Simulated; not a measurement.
Computed with an electronic-structure code on PBE0-D4/def2-TZVP structures; ΔE is electronic, products minus reactants. CCSD(T)/CBS is the MP2 limit (def2-TZVPP, def2-QZVPP) plus CCSD(T) − MP2 in def2-TZVPP, frozen cores. Functionals use def2-TZVPP. For Ge outer-core shells are correlated without core-valence functions, which leaves a few kJ/mol of doubt a bond. Scalar relativity is left out up to krypton. One conformer a species, not always the lowest.

`[NH2][GeH2][CH]=S` + `C=C[SiH2]N` → `N[SiH2][GeH2][NH2]` + `C=CC=S`  (formal exchange of groups at a Ge–C bond)

`[NH2][GeH2][CH]=S`:

Cartesian coordinates in Å:
```
N -0.235 0.011 1.684
Ge 0.579 -0.442 0.099
C -0.349 0.316 -1.469
S 0.313 1.391 -2.466
H -0.330 1.005 1.839
H -1.128 -0.432 1.845
H 2.002 0.125 0.098
H 0.532 -1.978 0.012
H -1.384 0.002 -1.642
```

`C=C[SiH2]N`:

Z-matrix (Å, degrees):
```
Si
C 1 1.865
N 1 1.715 2 114.9
H 1 1.488 2 108.4 3 -120.8
H 1 1.488 2 108.4 3 120.8
C 2 1.330 1 123.1 3 0.1
H 2 1.091 1 118.8 3 -179.9
H 3 1.006 1 121.5 2 75.9
H 3 1.006 1 121.5 2 -76.3
H 6 1.087 2 122.6 1 180.0
H 6 1.087 2 121.2 1 -0.0
```

`N[SiH2][GeH2][NH2]`:

```xyz
12

N     0.501   -1.154   -1.584
Si    1.256   -0.295   -0.288
Ge   -0.462    0.250    1.283
N    -1.794    1.323    0.566
H     0.988   -1.247   -2.462
H    -0.013   -1.997   -1.379
H     2.383   -1.011    0.390
H     1.829    0.947   -0.876
H     0.091    1.006    2.506
H    -1.163   -1.038    1.769
H    -2.152    0.953   -0.306
H    -1.467    2.263    0.381
```

`C=CC=S`:

Cartesian coordinates in Å:
```
C 1.009 0.123 -0.756
C -0.276 0.130 -0.392
C -0.689 -0.203 0.949
S -2.218 -0.220 1.476
H 1.790 -0.135 -0.048
H 1.318 0.374 -1.763
H -1.061 0.389 -1.097
H 0.126 -0.458 1.632
```

```json
{"species": "`[NH2][GeH2][CH]=S`", "r2SCAN energy (Eh)": "-2570.99512"}
{"species": "`C=C[SiH2]N`", "r2SCAN energy (Eh)": "-424.62608"}
{"species": "`N[SiH2][GeH2][NH2]`", "r2SCAN energy (Eh)": "-2480.80753"}
{"species": "`C=CC=S`", "r2SCAN energy (Eh)": "-514.82774"}
```

Q: Work out ΔE.

A: ΔE = (-2480.80753) + (-514.82774) − (-2570.99512) − (-424.62608) = -0.01407 Eh = -8.8 kcal/mol. CCSD(T)/CBS gives -4.5 kcal/mol.

Largest T1 diagnostic among the species: 0.016.

From PBE to PBE0 (25 % exact exchange), in def2-TZVPP and without D4, ΔE moves by +1.3 kcal/mol.

Wall-clock times of runs on species here (8 to 12 atoms): PBE0-D4/def2-TZVPP single point (4 runs), 2.3 to 6.5 s each on 2 to 4 threads; MP2/def2-QZVPP single point (4 runs), 18 to 51 s each on 2 to 4 threads; PBE0-D4/def2-TZVP relaxation (4 runs), 23 to 64 s each on 2 to 4 threads; CCSD(T)/def2-TZVPP single point (4 runs), 51 s to 3.6 min each on 2 to 4 threads; PBE0-D4/def2-TZVP vibrational analysis (2 runs), 96 s to 5.3 min each on 2 threads. They ran on Arm Neoverse V1 or Arm Neoverse V2 (where recorded). Some hosts were shared, and the program was a development build.
